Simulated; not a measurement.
Spin states of PtH, started linear. Each multiplicity (2, 4) was relaxed separately, from its own PBE0/def2-TZVP with def2 ECPs geometry; that of the doublet:

```xyz
2

Pt    -0.0495     0.0160    -0.7593
H      0.0495    -0.0160     0.7593
```

Charge 0. Energies are electronic, without zero-point terms. Only these multiplicities were tried. The multiplicity alone is fixed; the spatial state is the one that the search reached.

Task: Give the order of the spin states from CCSD(T)/def2-TZVP with def2 ECPs (unrestricted).

Result: Doublet < quartet. The doublet lies lowest; the quartet follows 57.1 kcal/mol above it.

| state | ΔE (kcal/mol) | <S²> of the reference | point group | bonding | Hessian |
|---|---|---|---|---|---|
| doublet | 0.0 | 0.76 | C∞v | same bonds | minimum |
| quartet | 57.1 | 3.76 | C∞v | same bonds | minimum |

- doublet: Bonds (Å): Pt1–H2 1.521.
- quartet: Bond lengths (Å): Pt1–H2 1.660.

Frozen orbitals beyond the core potentials: 0. Spin–orbit coupling is left out, which matters for heavy atoms.
